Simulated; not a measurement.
`BC1=CB1` + `C=N` → `BN=C` + `B1C=C1`  (ligand exchange at a B–C bond)

Computed with an electronic-structure code on PBE0-D4/def2-TZVP structures; ΔE is electronic, products minus reactants. CBS: MP2 limit from def2 TZ/QZ plus the TZ coupled-cluster correction, frozen cores. This one scheme is used for every species. DFT in def2-TZVPP. B3LYP here is the variant with VWN-RPA as its local correlation; programs differ in this. HSE06 is defined as in plane-wave codes.

| level | ΔE (kJ/mol) | difference from CCSD(T)/CBS |
| --- | --- | --- |
| LDA (SPW92) | -71.0 | -9.1 |
| PBE-D4 | -65.4 | -3.5 |
| revPBE-D4 | -62.2 | -0.3 |
| BLYP-D4 | -76.3 | -14.4 |
| r2SCAN-D4 | -65.7 | -3.8 |
| B97M-V | -66.2 | -4.3 |
| PBE0-D4 | -65.7 | -3.8 |
| B3LYP-D4 | -76.7 | -14.8 |
| r2SCAN0-D4 | -66.5 | -4.6 |
| HSE06-D4 | -65.8 | -3.9 |
| BHLYP-D4 | -78.7 | -16.8 |
| CAM-B3LYP-D4 | -79.1 | -17.2 |
| ωB97X-V | -68.1 | -6.2 |
| ωB97M-V | -65.7 | -3.8 |
| B2PLYP | -72.2 | -10.3 |
| PBE-QIDH | -63.5 | -1.6 |
| PBE | -66.8 | -4.9 |
| BLYP | -79.5 | -17.6 |
| r2SCAN | -66.0 | -4.1 |
| PBE0 | -66.9 | -5.0 |
| r2SCANh | -66.3 | -4.4 |
| r2SCAN0 | -66.9 | -5.0 |
| BHLYP | -80.7 | -18.8 |
| CAM-B3LYP | -80.3 | -18.4 |
| LC-ωPBE | -70.3 | -8.4 |
| RPA@PBE/def2-TZVPP | -57.5 | 4.4 |
| HF/def2-SVP | -98.3 | -36.4 |
| MP2/def2-SVP | -75.9 | -14.0 |
| CCSD/def2-SVP | -81.7 | -19.8 |
| CCSD(T)/def2-SVP | -78.6 | -16.7 |
| HF/def2-TZVPP | -85.6 | -23.7 |
| MP2/def2-TZVPP | -59.3 | 2.6 |
| SCS-MP2/def2-TZVPP | -64.3 | -2.4 |
| CCSD/def2-TZVPP | -66.1 | -4.2 |
| CCSD(T)/def2-TZVPP | -61.9 | 0.0 |
| HF/def2-QZVPP | -85.3 | -23.4 |
| MP2/def2-QZVPP | -59.2 | 2.7 |
| SCS-MP2/def2-QZVPP | -64.4 | -2.5 |
| HF/CBS(def2) | -85.3 | -23.4 |
| MP2/CBS(def2) | -59.3 | 2.6 |
| CCSD(T)/CBS | -61.9 | 0 |

Largest T1 diagnostic among the species: 0.016.

At CCSD(T), def2-SVP lies −16.7 kJ/mol from the extrapolated value and def2-TZVPP +0.0 kJ/mol. In def2-TZVPP, CCSD(T) changes the Hartree–Fock value by +23.7 kJ/mol (the triples alone add +4.2 kJ/mol) and MP2 changes it by +26.3 kJ/mol.

CCSD(T)/CBS has its own doubt, a few kJ/mol and more with outer-core shells, so smaller differences from it don't rank the levels.

Wall-clock times of runs on species here (5 to 8 atoms): CCSD(T)/def2-SVP single point (4 runs), 0.35 to 1.5 s each; BHLYP-D4/def2-TZVPP single point (4 runs), 0.9 to 1.7 s each; CAM-B3LYP-D4/def2-TZVPP single point (4 runs), 0.95 to 2.1 s each; wB97X-V/def2-TZVPP single point (4 runs), 2.6 to 4.6 s each; CCSD(T)/def2-TZVPP single point (4 runs), 2.5 to 20 s each; CCSD(T)/def2-QZVPP single point (2 runs), 21 s to 4.5 min each. They ran on 2 threads of various AMD EPYC and Arm Neoverse processors (where recorded). Some hosts were shared with other jobs. The program was a development build.
